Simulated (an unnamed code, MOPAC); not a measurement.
System: CaF, net charge 1, singlet state. SMILES: [F][Ca+]
Geometry: optimised at B3LYP-D3(BJ)/def2-TZVP (unnamed code).

Wanted: vertical ionisation energy to the doublet, in eV. Conventions: each state is the SCF solution reached for its charge and spin; spin-orbit terms left out; non-relativistic; 6-31G* and kin with 6d, 5d where marked; UHF or UKS for open shells. Ab initio and DFT rows: single points at B3LYP-D3(BJ) geometries (unnamed code). Semi-empirical rows: differences of heats of formation at the shared geometry for vertical values. The spin state of an ion or metal species was assumed, not searched.

```tsv
species	coefficient	E at HF/6-31G* (unnamed code), Eh	E at B3LYP/def2-TZVPD (unnamed code), Eh	heat of formation at MNDO (MOPAC), kcal/mol
charge 2, doublet	+1	-775.43512	-776.64928	458.35
charge 1, singlet	-1	-776.02320	-777.33362	80.28
```

 1 Eh = 27.2114 eV and 1 eV = 23.0605 kcal/mol.

Task: Work the quantity out at each level.

Result: 
- HF/6-31G*: the sum of coefficient times E is 0.58808 Eh, or 16.002 eV. Result: 16.00 eV.
- B3LYP/def2-TZVPD: the sum of coefficient times E is 0.68434 Eh, or 18.622 eV. Result: 18.62 eV.
- MNDO: the sum of coefficient times heat of formation is 378.07 kcal/mol, or 16.39 eV.
